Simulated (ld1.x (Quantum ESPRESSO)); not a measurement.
## actinium (Ac): TM pseudisation with PBE, scalar-relativistic reference atom.

- Element: actinium (Ac)
- Generator: ld1.x (Quantum ESPRESSO) 7.5
- Type: norm-conserving Troullier–Martins (Kleinman–Bylander form)
- Functional: PBE
- Relativity: scalar-relativistic
- Frozen core: [Rn]
- Valence charge: 3
- Reference configuration: 6d2 7s1 7p0
- Partial waves: 7s (bound): rc 2.80 bohr; 7p (bound, empty): rc 4.10 bohr; 6d (bound): rc 4.15 bohr; 5f channel at 0.2 Ry: rc 3.40 bohr
- Local potential: all-electron potential smoothed inside 4.10 bohr (lloc = -2)
- Core correction: a·sin(br)/r model core inside 2.80 bohr

Poles of the logarithmic derivatives, all-electron (AE) and pseudo (PS). s: poles at 0.3, 3.5 (AE) and 0.2, 1.0 (PS) Ry. p: poles at -1.4, 1.1, 4.5 (AE) and 0.6, 2.2 (PS) Ry. d: poles at 0.1, 2.4 (AE) and 0.1, 2.7 (PS) Ry. f: poles at 0.1, 1.7, 4.5 (AE) and 0.1, 1.7, 4.5 (PS) Ry. Test radius 4.50 bohr.

- Cutoffs needed: 8 Ry and 15 Ry (the cutoffs (Ry, on a coarse ladder) from which the occupation-weighted sum of valence levels, in a spherical-Bessel basis at the reference potential, stays within 10 and 1 mRy of its value at 400 Ry)
- Ghost test: no extra level below or beside the all-electron valence levels (s, p, d, f tested) (spherical-Bessel basis up to 400 Ry, 20 bohr box)
- Largest excitation error: -137 meV (all-electron minus pseudo) for 6d1 7s0 7p0, out of 7 test configurations

Cost: the run behind this took 2.3 s (wall time) on one thread (processor not recorded).
